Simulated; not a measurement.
`CCCNC` + `C#CCCCC` → `CCC#CCCCC` + dimethylamine  (formal exchange of groups at a C–C bond)

Calculated with an electronic-structure code (gas phase, PBE0-D4/def2-TZVP geometries, no zero-point term in ΔE). CCSD(T)/CBS is the MP2 limit (def2-TZVPP, def2-QZVPP) plus CCSD(T) − MP2 in def2-TZVPP, frozen cores. Functionals use def2-TZVPP. HSE06 is defined as in plane-wave codes. Each species was taken in one conformer, which may not be the lowest.

`CCCNC`:

```xyz
16

C     1.641    0.796   -0.782
C     0.318    0.163   -1.173
C    -0.100   -0.971   -0.248
N    -0.267   -0.541    1.127
C    -1.475    0.215    1.364
H     1.599    1.179    0.240
H     1.902    1.620   -1.450
H     2.452    0.063   -0.823
H     0.375   -0.235   -2.191
H    -0.468    0.926   -1.196
H    -1.018   -1.437   -0.649
H     0.681   -1.740   -0.263
H    -0.244   -1.345    1.738
H    -2.389   -0.280    0.992
H    -1.413    1.193    0.880
H    -1.593    0.393    2.434
```

`C#CCCCC`:

Cartesian coordinates in Å:
```
C -1.176 -2.158 1.884
C -0.736 -1.046 1.777
C -0.217 0.303 1.625
C -0.235 0.798 0.177
C 0.657 -0.008 -0.750
C 0.613 0.489 -2.183
H -1.563 -3.144 1.986
H -0.803 0.979 2.255
H 0.809 0.334 2.011
H 0.078 1.847 0.170
H -1.266 0.776 -0.193
H 0.356 -1.060 -0.710
H 1.688 0.028 -0.377
H -0.401 0.429 -2.588
H 0.933 1.533 -2.252
H 1.264 -0.101 -2.832
```

`CCC#CCCCC`:

```xyz
22

C    -0.098    2.671   -1.981
C    -1.508    2.220   -1.611
C    -1.519    1.025   -0.782
C    -1.501    0.033   -0.101
C    -1.453   -1.156    0.736
C    -0.127   -1.314    1.482
C     1.067   -1.493    0.561
C     2.377   -1.624    1.318
H    -0.131    3.569   -2.601
H     0.485    2.893   -1.085
H     0.425    1.889   -2.535
H    -2.086    2.030   -2.522
H    -2.029    3.028   -1.085
H    -1.630   -2.042    0.116
H    -2.277   -1.118    1.457
H    -0.207   -2.178    2.151
H     0.030   -0.437    2.119
H     0.910   -2.381   -0.063
H     1.118   -0.642   -0.127
H     2.360   -2.482    1.996
H     2.573   -0.733    1.920
H     3.222   -1.756    0.638
```

`CNC`:

Z-matrix (Å, degrees):
```
C
N 1 1.445
H 1 1.094 2 109.4
H 1 1.092 2 110.0 3 117.9
H 1 1.104 2 114.0 3 -120.2
C 2 1.445 1 112.8 3 65.3
H 2 1.011 1 109.8 3 -171.9
H 6 1.104 2 114.0 1 54.9
H 6 1.094 2 109.4 1 -65.3
H 6 1.092 2 110.0 1 176.8
```

```csv
level,ΔE (kJ/mol),difference from CCSD(T)/CBS
LDA (SPW92),-16.9,-4.6
BLYP-D4,-18.2,-5.9
r2SCANh-D4,-18.6,-6.3
ωB97M-V,-13.5,-1.2
PBE-QIDH,-18.2,-5.9
PBE,-23.2,-10.9
BLYP,-24.5,-12.2
PBE0,-22.2,-9.9
r2SCANh,-19.0,-6.7
r2SCAN0,-19.0,-6.7
HSE06,-22.4,-10.1
LC-ωPBE,-19.1,-6.8
MP2/def2-SVP,-13.8,-1.5
SCS-MP2/def2-TZVPP,-15.6,-3.3
CCSD(T)/def2-TZVPP,-12.5,-0.2
MP2/CBS(def2),-14.7,-2.4
CCSD(T)/CBS,-12.3,0
```

Largest T1 diagnostic among the species: 0.010.

From BLYP to BHLYP (50 % exact exchange), in def2-TZVPP and without D4, ΔE moves by +3.7 kJ/mol. The D4 term adds +4.5 kJ/mol with B3LYP and +2.2 kJ/mol with PBE0; it sums over pairs of atoms, weighted by their polarisabilities, and B3LYP, whose exchange is more repulsive, gets the larger term.

CCSD(T)/CBS has its own doubt, a few kJ/mol and more with outer-core shells, so smaller differences from it don't rank the levels.

B3LYP here is the variant with VWN-RPA as its local correlation; programs differ in this.

Wall times of runs on species here (10 to 22 atoms): BLYP-D4/def2-TZVPP single point (4 runs), 1.4 to 5.5 s each on 2 to 4 threads, plus one NVIDIA H100 GPU for 2 of the runs; PBE0-D4/def2-TZVPP single point (4 runs), 1.8 to 5.5 s each on 2 to 4 threads, plus one NVIDIA H100 GPU for 2 of the runs; CCSD(T)/def2-SVP single point (4 runs), 1.4 to 6 s each on 2 to 4 threads, plus one NVIDIA H100 GPU for 2 of the runs; wB97M-V/def2-TZVPP single point (4 runs), 6 to 13 s each on 2 to 4 threads, plus one NVIDIA H100 GPU for 2 of the runs; MP2/def2-QZVPP single point (4 runs), 6 to 39 s each on 2 to 4 threads, plus one NVIDIA H100 GPU for 2 of the runs; PBE0-D4/def2-TZVP vibrational analysis (3 runs), 67 s to 2.6 min each on 2 to 4 threads, plus one NVIDIA H100 GPU for one of the runs. They ran on AMD EPYC 7R13 or Intel Xeon Platinum 8581C (where recorded). Some hosts and some GPUs were shared, so the times are rough. The program was a development build.
